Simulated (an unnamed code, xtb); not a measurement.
One start relaxed at several levels (xtb for GFN2-xTB, else the unnamed code in def2-TZVP; correlated levels with the program's default frozen cores; the unnamed code runs restricted): C2H6Si, drawn as [CH]C[SiH3].

```xyz
9

C      0.6908    -0.4700     0.2510
Si    -0.3563     0.8507    -0.5587
C     -0.1540    -1.6927     0.5573
H      1.1299    -0.0726     1.1897
H      1.5089    -0.7563    -0.4412
H     -1.4412     1.2444     0.3525
H      0.4811     2.0217    -0.8574
H     -0.9288     0.3264    -1.8075
H     -0.9305    -1.4516     1.3145
```
Charge 0, spin multiplicity 1.

MP2 started from a stationary point reached with PBE0/def2-TZVP. Bonds are judged by distance (1.2 times the sum of covalent radii, 1.32 for bridging hydrogen, 1.5 where pieces are held stiffly; atoms across a flat four-ring of two O, N, S or halogen bridges, and doubly bridged s-block atoms, are not joined).

| level | first stationary point | lowering from it (kcal/mol) | final structure | point group | C–C bonds (Å) | C–Si bonds (Å) | C–H bonds (Å) | lowest mode (cm⁻¹) | rough cost (core-s, shared machine) |
|---|---|---|---|---|---|---|---|---|---|
| GFN2-xTB | minimum | 0.0 | C=C[SiH3] | Cs | 1.324 | 1.881 | 1.078 to 1.085 | 82 | - |
| PBE | minimum | 0.0 | C=C[SiH3] | Cs | 1.340 | 1.869 | 1.094 to 1.097 | 139 | 200 |
| PBE0 | minimum | 0.0 | C=C[SiH3] | Cs | 1.330 | 1.860 | 1.087 to 1.089 | 143 | 300 |
| MP2 | minimum | 0.0 | C=C[SiH3] | Cs | 1.340 | … | … | … | 400 (from a pre-relaxed start) |

Problem. Estimate the withheld MP2 entries.

Solution. 
- MP2, C–Si bonds (Å): 1.864
- MP2, C–H bonds (Å): 1.085 to 1.088
- MP2, lowest mode (cm⁻¹): 142
